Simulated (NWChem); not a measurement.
```tsv
	SMILES	formula	geometry optimised at
A	[BeH][OH]	BeH2O	PBE0/def2-SVP
B	[SiH3][Sb]([Cl])[Cl]	SiSbH3Cl2	PBE0/def2-SVP
C	[SiH3]B(Cl)Cl	BSiH3Cl2	PBE0/def2-SVP
D	[NH2][InH][Cl]	InNH3Cl	PBE0/def2-SVP
```

Task: Rank by vertical ionisation energy (ΔSCF), lowest first, as NWChem gives it at PBE/def2-SVP; def2 core potentials past Kr. Flexible species stand in one conformer each, which need not be the lowest.

Result: B (8.86 eV), D (9.21 eV), C (10.01 eV), A (11.61 eV)
